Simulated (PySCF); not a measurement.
## Checking a proposed structure

A compound C₅H₅FN₂ gives the data below (simulated from a calculation) and was assigned the structure `Nc1cncc(F)c1`.

$^{13}$C{$^{1}$H} NMR (computed): δ 157.7 (C), 132.4 (CH), 132.2 (CH), 131.1 (C), 110.9 (CH2).

$^{1}$H NMR (300 MHz, computed): δ 7.90 (br s, 1H), 6.88 (m, 1H), 6.70 (m, 1H), 5.26 (m, 1H), 5.21 (m, 1H).

Theory: geometry: GFN2-xTB, PBE0/pcSseg-1 with gauge-including orbitals, in PySCF 2.14 (no solvent model, one computed conformer, no relativistic terms).

References, each an isolated molecule treated in the same way: $^{1}$H (σref 31.72), $^{13}$C (σref 186.93) vs TMS.

(1) Compare with the shifts computed for the proposed structure, pairing carbons in order of shift.

(2) Which isomer fits?

## Answers

(1) Structure with atom numbers: `[NH2:1][c:2]1[cH:3][n:4][cH:5][c:6]([F:7])[cH:8]1` (H(Xn): hydrogen on atom n).

```tsv
atom	computed for proposal	given list	difference
C6	170.2	157.7	+12.5
C2	148.2	132.4	+15.8
C3	134.7	132.2	+2.5
C5	132.0	131.1	+0.9
C8	109.9	110.9	-1.0
```

The rms difference is 9.1 ppm and the largest +15.8 ppm at C2 (aromatic carbon bearing nitrogen). The carbon types in order of shift don't match either: C, C, CH, CH, CH for the proposal against C, CH, CH, C, CH2 in the data. The proposal doesn't fit.

(2) SMILES C=Cc1cnc(F)[nH]1.

Carbon types of the structure: 2 × C, 2 × CH, 1 × CH2, leaving 1 H on heteroatoms. δC 157.7: aromatic carbon bearing fluorine; an ipso carbon deshielded by its heteroatom. δC 132.4: alkene CH; as expected for a trigonal carbon in a double bond. δC 131.1: substituted aromatic carbon next to a ring nitrogen. δC 110.9: terminal =CH2 carbon; an sp2 carbon of a C=C bond.

Other isomers checked: F/C=C\c1ccn[nH]1 (rms 10.4 ppm); C=Cn1ccc(F)n1 (rms 14.1 ppm).

This is the structure that produced the data.

The OH or NH signal is concentration- and solvent-dependent in practice; the value given is the gas-phase one. Splittings by $^{19}$F in the carbon and heteronuclear signals aren't shown, as no couplings were computed. Shifts are as computed. Against solution values, carbons near 30 ppm lie about +3 ppm off and those near 130 ppm about +5 ppm. Of 1211 compounds with measured shifts, 218 miss one by over three times the rms of a fit or turn the order of signals round; such compounds aren't used in these exercises. Multiplicities follow the n + 1 count of equivalent neighbours, as no J values were calculated; m marks all less simple cases, F and P coupling included.

Time and hardware: 4 timed runs behind this (PBE0/pcSseg-1 NMR shielding; inputs of 13 atoms) took 31 to 50 s of wall time each, on one thread of Arm Neoverse N1 (where recorded). Some hosts were shared, so the times are rough.
